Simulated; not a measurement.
Results of a calculation; reference values are marked as such.
Task: The einsteinium ion Es+, 98 electrons, occupied as [Rn] 5f11 7s0.5 7p0.5 (fractional occupations, a model configuration). Level of theory: Dirac Kohn-Sham, BLYP, spin-unpolarised, spherical densities, finite nucleus; open shells fill j = l - 1/2 first; Fermi nuclear charge, rms radius 5.85 fm (estimated from 0.836 A^(1/3) + 0.57 fm) (a radial shooting solver on a logarithmic mesh with Libxc functionals). Some entries of the table are withheld. Estimate them.

orbital  occ.  eigenvalue (hartree)  <1/r> (bohr^-1)  <r^2> (bohr^2)
1s1/2       2             -5093.616            140.6       0.0002116
2s1/2       2             -979.0592            36.19        0.003075
2p1/2       2                   (1)            36.24        0.002077
2p3/2       4                   (2)            24.83        0.003233
3s1/2       2             -252.9469            13.04         0.01996
3p1/2       2                   (3)            12.97         0.01776
3p3/2       4                   (4)            9.941         0.02379
3d3/2       4             -167.5400            9.845         0.01768
3d5/2       6             -158.2651            9.284         0.01926
4s1/2       2             -67.23949            5.598         0.09118
4p1/2       2             -60.47213              (5)         0.08997
4p3/2       4             -47.53121              (6)          0.1158
4d3/2       4             -36.80829            4.282          0.1130
4d5/2       6             -34.49787            4.084          0.1209
4f5/2       6             -20.36663              (7)          0.1101
4f7/2       8             -19.72911              (8)          0.1137
5s1/2       2             -15.54464            2.537          0.3745
5p1/2       2             -12.76063            2.427          0.3996
5p3/2       4              -9.43725            2.029          0.5155
5d3/2       4              -5.35452            1.809          0.6270
5d5/2       6              -4.86205            1.729          0.6753
6s1/2       2              -2.37583            1.051           1.838
6p1/2       2                   (9)           0.9295           2.310
6p3/2       4                  (10)           0.7525           3.325
5f5/2       6              -0.45389            1.190           1.614
5f7/2       5              -0.38851            1.148           1.773
7s1/2     0.5              -0.36263           0.3560           13.88
6d3/2       0              -0.26293             (11)           9.971
6d5/2       0              -0.24062             (12)           11.43
7p1/2     0.5              -0.23205           0.2829           21.67
7p3/2       0              -0.19041           0.2417           29.38

Result: 
(1) 2p1/2 eigenvalue (hartree): -947.9775
(2) 2p3/2 eigenvalue (hartree): -744.0099
(3) 3p1/2 eigenvalue (hartree): -238.4110
(4) 3p3/2 eigenvalue (hartree): -190.5188
(5) 4p1/2 <1/r> (bohr^-1): 5.494
(6) 4p3/2 <1/r> (bohr^-1): 4.455
(7) 4f5/2 <1/r> (bohr^-1): 3.843
(8) 4f7/2 <1/r> (bohr^-1): 3.769
(9) 6p1/2 eigenvalue (hartree): -1.55471
(10) 6p3/2 eigenvalue (hartree): -1.04982
(11) 6d3/2 <1/r> (bohr^-1): 0.4443
(12) 6d5/2 <1/r> (bohr^-1): 0.4128

The calculation behind this took 0.3 s (wall time) on one thread of Arm Neoverse N1. The host was shared, so the time is rough.
